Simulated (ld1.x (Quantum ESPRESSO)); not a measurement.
## Building the PAW potential for No (Z = 102) (LDA (PZ), scalar-relativistic).

The input file (ld1.x (Quantum ESPRESSO) 7.5):

```
&input
   title='No', zed=102., rel=1, dft='PZ', iswitch=3,
   config='[Rn] 5f13.5 6d0.5 7s2 7p0',
   nld=4, rlderiv=3.15, eminld=-7.0, emaxld=5.0, deld=0.02
 /
 &inputp
   pseudotype=3, lpaw=.true., tm=.true., lloc=-1, rcloc=2.30,
   nlcc=.true., new_core_ps=.true., rcore=1.35,
   which_augfun='PSQ', rmatch_augfun=1.35,
   file_pseudopw='No.UPF', file_wfcaegen='ae.wfc', file_wfcncgen='nc.wfc', file_beta='beta', file_chi='chi', file_wfcusgen='us.wfc'
 /
8
6S  1  0   2.00   0.00  1.55  2.05  0.0
7S  2  0   2.00   0.00  1.55  2.05  0.0
6P  2  1   6.00   0.00  2.25  2.50  0.0
7P  3  1   0.00   0.00  2.25  2.50  0.0
6D  3  2   0.50   0.00  2.45  2.90  0.0
6D  3  2   0.00   1.55  2.45  2.90  0.0
5F  4  3  13.50   0.00  1.20  1.35  0.0
5F  4  3   0.00  -0.20  1.20  1.35  0.0
 &test
   configts(1)='5f13.5 6s2 6p6 6d0.5 7s2 7p0'
 /
```

Command:

```bash
ld1.x < No.in > No.out
```

The program printed (shortened: banner, matrices, multipoles, cross overlaps and the repeated all-electron block are left out):

```
[... start of the log left out ...]
     s(5F/5F) =  1.000000  <r> =   1.0387  <r2> =    1.3369  r(max) =   0.7788
     s(6D/6D) =  1.000000  <r> =   3.6018  <r2> =   16.6866  r(max) =   2.2536
     s(7S/7S) =  1.000000  <r> =   3.5822  <r2> =   14.6253  r(max) =   2.9669
     s(7P/7P) =  1.000000  <r> =   5.9205  <r2> =   40.8111  r(max) =   4.7709

     ------------------------ End of All-electron run ------------------------

     --------------------- Generating PAW atomic setup --------------------

      Generating local potential from pseudized AE potential:
      Matching radius rcloc =   2.3000

      Local pseudo, rcloc= 2.282 Estimated cut-off energy=     4.82 Ry

      Computing core charge for nlcc:

       r > 1.37 : true rho core
      Core charge pseudized with two Bessel functions
      Integrated core pseudo-charge :   7.98
      Wfc-us  6S rcutus= 2.065  Estimated cut-off energy=    13.31 Ry
      Wfc-us  7S rcutus= 2.065  Estimated cut-off energy=    26.85 Ry
      Wfc-us  6P rcutus= 2.522  Estimated cut-off energy=    13.53 Ry
      Wfc-us  7P rcutus= 2.522  Estimated cut-off energy=    25.04 Ry
      Wfc-us  6D rcutus= 2.930  Estimated cut-off energy=    13.13 Ry
      Wfc-us  6D rcutus= 2.930  Estimated cut-off energy=    23.77 Ry
      Wfc-us  5F rcutus= 1.350  Estimated cut-off energy=    87.32 Ry
      Wfc-us  5F rcutus= 1.350  Estimated cut-off energy=    90.20 Ry

     Required augmentation: PSQ   radius:    1.350000

 %%%%%%%%%%%%%%%%%%%%%%%%%%%%%%%%%%%%%%%%%%%%%%%%%%%%%%%%%%%%%%%%%%%%%%%%%%%%%%
     Error in routine find_q (1):
     problem finding q
 %%%%%%%%%%%%%%%%%%%%%%%%%%%%%%%%%%%%%%%%%%%%%%%%%%%%%%%%%%%%%%%%%%%%%%%%%%%%%%

     stopping ...
```

The run stopped because no Bessel wave vectors were found for the pseudised augmentation function at its matching radius.

The run took about 0.21 s on one core of a shared server CPU.
